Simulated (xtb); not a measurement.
xtb input:

```bash
xtb mol.xyz --gfn 2 --ohess tight --chrg -1 --uhf 0
```
mol.xyz:
```
8

O      0.15001685    -1.16965841    -0.01670752
Sn    -1.79730910    -1.11382388    -0.00823434
H     -2.38541597    -0.34959809    -1.40965614
H     -2.38027116    -0.31830939     1.38724347
Sn     1.33263422     0.36794518    -0.01998009
H      0.45465227     1.85908220    -0.00910428
H      2.32659649     0.36227571    -1.40841670
H      2.34586684     0.38198832     1.37411175
```

Task: Which total energy does the run end on?

Result: -11.05437 Eh (GFN2-xTB).

It need not be the lowest isomer of its formula. Whether it binds its extra electron was not tested at this geometry.
